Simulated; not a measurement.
Reaction (hydrogenolysis of a C–N bond): `NC#[C][GeH3]` + H₂ → `C#[C][GeH3]` + NH₃

Program: an electronic-structure code. Geometries: PBE0-D4/def2-TZVP. ΔE: electronic, gas phase. CCSD(T)/CBS adds triple-zeta CCSD(T) − MP2 to the extrapolated MP2 energy (def2 sets, frozen cores). This one scheme is used for every species. DFT in def2-TZVPP. For Ge outer-core shells are correlated without core-valence functions, which leaves a few kJ/mol of doubt a bond. Scalar relativity is left out up to krypton. One conformer a species, not always the lowest.

**Question.** Is it downhill or uphill in electronic energy at CCSD(T)/CBS, and by how much? (Best estimate.)

**Answer.** The program gave: Downhill: ΔE = -78.0 kJ/mol.

**Question.** What do these levels give: revPBE-D4, PBE0-D4, r2SCAN0-D4, PBE0, MP2/def2-SVP, SCS-MP2/def2-QZVPP? (Estimate.)

**Answer.** Computed: revPBE-D4 -51.1, PBE0-D4 -57.7, r2SCAN0-D4 -61.1, PBE0 -60.3, MP2/def2-SVP -57.2, SCS-MP2/def2-QZVPP -77.5 kJ/mol.

Largest T1 diagnostic among the species: 0.012.

In def2-TZVPP, CCSD(T) changes the Hartree–Fock value by +5.8 kJ/mol (the triples alone add +3.2 kJ/mol) and MP2 changes it by +10.1 kJ/mol. From BLYP to BHLYP (50 % exact exchange), in def2-TZVPP and without D4, ΔE moves by −6.7 kJ/mol.

Wall-clock times of runs on species here (2 to 9 atoms): revPBE-D4/def2-TZVPP single point (4 runs), 0.1 to 2.5 s each; PBE0-D4/def2-TZVP vibrational analysis (4 runs), 0.15 s to 2.7 min each. They ran on 2 threads of AMD EPYC 7R13 or Arm Neoverse V1 (where recorded). Some hosts were shared, so the times are rough. The program was a development build.
